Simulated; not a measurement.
Species: Rn+. Configuration: [Xe] 4f14 5d9 6s2 6p5 7p1 (not the ground configuration).

Method: Dirac Kohn-Sham, BLYP, spin-unpolarised, spherical densities, finite nucleus; open shells are shared between the two j in proportion to 2j + 1; Fermi nuclear charge, rms radius 5.6915 fm; computed with a radial shooting solver on a logarithmic mesh with Libxc functionals.

Energy parts (hartree):
part                       energy
total                 -23610.6607
kinetic                27970.5048
electron-nucleus      -60084.9595
Hartree                 8928.2871
exchange-correlation    -424.4932

Orbitals (lengths in bohr, moments of r in powers of bohr; <r^-3> diverges for s and p1/2; r(max) is where P^2 peaks):
| orbital | occ. | eigenvalue (hartree) | <r^-3> | r(max) | <r> | <r^2> |
|---|---|---|---|---|---|---|
| 1s1/2 | 2 | -3615.612 | - | 0.009126 | 0.01505 | 0.0003154 |
| 2s1/2 | 2 | -658.4818 | - | 0.05366 | 0.06253 | 0.004698 |
| 2p1/2 | 2 | -633.9623 | - | 0.03889 | 0.05102 | 0.003277 |
| 2p3/2 | 4 | -532.8598 | 27710 | 0.04707 | 0.06045 | 0.004451 |
| 3s1/2 | 2 | -162.0658 | - | 0.1511 | 0.1626 | 0.03039 |
| 3p1/2 | 2 | -150.8554 | - | 0.1403 | 0.1532 | 0.02747 |
| 3p3/2 | 4 | -127.9891 | 6675 | 0.1568 | 0.1703 | 0.03371 |
| 3d3/2 | 4 | -109.6484 | 1179 | 0.1212 | 0.1475 | 0.02553 |
| 3d5/2 | 6 | -104.8599 | 940.8 | 0.1257 | 0.1526 | 0.02721 |
| 4s1/2 | 2 | -39.22205 | - | 0.3380 | 0.3565 | 0.1436 |
| 4p1/2 | 2 | -34.26534 | - | 0.3347 | 0.3563 | 0.1446 |
| 4p3/2 | 4 | -28.51549 | 1690 | 0.3674 | 0.3915 | 0.1742 |
| 4d3/2 | 4 | -20.45881 | 274.8 | 0.3569 | 0.3923 | 0.1776 |
| 4d5/2 | 6 | -19.38736 | 213.9 | 0.3666 | 0.4033 | 0.1875 |
| 4f5/2 | 6 | -8.86849 | 49.71 | 0.3185 | 0.4041 | 0.1934 |
| 4f7/2 | 8 | -8.60940 | 46.89 | 0.3228 | 0.4099 | 0.1989 |
| 5s1/2 | 2 | -8.13996 | - | 0.7199 | 0.7674 | 0.6588 |
| 5p1/2 | 2 | -6.33385 | - | 0.7476 | 0.8079 | 0.7337 |
| 5p3/2 | 4 | -5.11594 | 355.5 | 0.8206 | 0.8901 | 0.8905 |
| 5d3/2 | 3.6 | -2.50402 | 44.19 | 0.9147 | 1.040 | 1.235 |
| 5d5/2 | 5.4 | -2.33501 | 33.86 | 0.9407 | 1.073 | 1.313 |
| 6s1/2 | 2 | -1.37162 | - | 1.606 | 1.773 | 3.518 |
| 6p1/2 | 1.66667 | -0.90550 | - | 1.792 | 2.029 | 4.638 |
| 6p3/2 | 3.33333 | -0.73181 | 49.25 | 1.999 | 2.276 | 5.839 |
| 7p1/2 | 0.333333 | -0.20252 | - | 4.855 | 5.406 | 32.67 |
| 7p3/2 | 0.666667 | -0.17987 | 6.691 | 5.389 | 5.928 | 39.20 |

The highest occupied level is 7p3/2 at -4.894 eV. The electron density at the nucleus is 3.762e+06 e/bohr^3. The density falls to 0.001 e/bohr^3 at r = 4.74 bohr.

Run time: the calculation behind this took 0.25 s of wall time on one thread (processor not recorded).
